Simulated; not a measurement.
The bohrium ion Bh2+, configuration [Rn] 5f14 6d4 7s1 (the NIST ground configuration). All-electron calculation, scalar-relativistic Kohn-Sham, LDA (Slater exchange, Perdew-Wang correlation), spin-unpolarised, spherical densities, finite nucleus; Fermi nuclear charge, rms radius 5.97 fm (estimated from 0.836 A^(1/3) + 0.57 fm). Program: a radial shooting solver on a logarithmic mesh with Libxc functionals.

Local quantities along the radius. ELF = 1/(1 + alpha^2) is the electron localisation function; alpha = (tau - tau_W)/tau_unif compares the Pauli kinetic energy density with that of the uniform gas. tau is taken from the large components.

```
   r/bohr * ELF (the largest magnitude, 0.999, reaches the edge; | marks zero)
 0.001385 |                                                      *
 0.001626 |                                                      *
 0.001893 |                                                      *
 0.002203 |                                                      *
 0.002586 |                                                      *
  0.00301 |                                                      *
 0.003532 |                                                      *
 0.004112 |                                                     *
 0.004787 |                                                     *
 0.005618 |                                                    *
  0.00654 |                                                  *
 0.007614 |                                              *
 0.008935 |                                       *
   0.0104 |                              *
  0.01211 |                      *
  0.01421 |                  *
  0.01654 |                  *
  0.01926 |                       *
   0.0226 |                               *
  0.02631 |                                     *
  0.03063 |                                        *
  0.03594 |                                       *
  0.04185 |                                  *
  0.04871 |                         *
  0.05717 |                   *
  0.06655 |                    *
   0.0781 |                            *
  0.09092 |                                    *
   0.1058 |                                     *
   0.1242 |                               *
   0.1446 |                    *
   0.1683 |                  *
   0.1975 |                           *
     0.23 |                                    *
   0.2677 |                                     *
   0.3142 |                             *
   0.3658 |                 *
   0.4258 |                 *
   0.4997 |                             *
   0.5817 |                                  *
   0.6772 |                                *
   0.7947 |                           *
   0.9252 |                        *
    1.077 |                         *
    1.264 |                           *
    1.471 |                          *
    1.727 |                     *
     2.01 |                 *
     2.34 |              *
    2.746 |            *
    3.197 |         *
    3.722 |     *
    4.368 | *
    5.085 |*
    5.919 *
    6.946 *
```

On this mesh the ELF has minima near r = 0.014, 0.057, 0.17, 0.43 bohr, which separate the shells, and maxima near 0.031 (0.75), 0.11 (0.69), 0.27 (0.70), 0.58 (0.64), 1.3 (0.51).

Self-consistent cycle (total energy in hartree, residual of the potential): 1: -41438.44859, 3e+01; 2: -41459.36632, 1e+01; 3: -41460.41466, 2e+00; 4: -41459.16554, 5e-01; 5: -41459.21672, 7e-02; 6: -41459.20934, 2e-02; 7: -41459.21055, 8e-03; 8: -41459.21053, 3e-04; 9: -41459.21054, 7e-05; 10: -41459.21054, 1e-05; 11: -41459.21054, 4e-06; 12: -41459.21054, 3e-06; 13: -41459.21054, 2e-08; 14: -41459.21054, 7e-09.

The calculation behind this took 0.25 s of wall time on one thread (processor not recorded).
